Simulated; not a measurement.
A made-up structure of CHOSSi (charge -1), closed shell:

```tsv
atom	x (Å)	y (Å)	z (Å)
O1	1.0065	1.3826	0.2963
C2	0.3297	0.2328	0.2335
Si3	-0.4230	-0.9693	-0.6906
S4	2.6374	1.1206	-0.1462
H5	0.3834	2.1072	0.4338
```

It is relaxed with PBE-D4/def2-SVPD and then PBE0-D4/def2-TZVPD. Atoms count as bonded within 1.22 times the sum of their covalent radii (H–H: 0.88 Å). The end point is not checked to be a true minimum.

Does its bonding change? (A judgement: the text doesn't fix the answer.)

The calculation gives: Yes. Formed: Si3–S4, S4–H5; broken: O1–S4, O1–H5.

Where it ends: The first stage lowers the energy by 5.78 eV in 38 steps. It ends as CHOSSi ([O][C][Si][SH]), total charge -1:
O1  (-0.648, 0.206, 1.724)
C2  (-0.196, 0.194, 0.640)
Si3  (0.370, 0.085, -1.051)
S4  (2.318, 1.058, -0.405)
H5  (2.090, 2.331, -0.781)
(Å)

Labels in which every atom is bracketed show which atoms are joined, not bond orders.

For scale, one of the runs: PBE0-D4/def2-TZVPD relaxation, 175 basis functions, launched by `dft run in.yaml --threads 2 --pin off --events-out ev --progress --plain --max-ram 4352MiB`. The run took about 48 s on 2 CPU threads of an Arm Neoverse V2 (shared host).
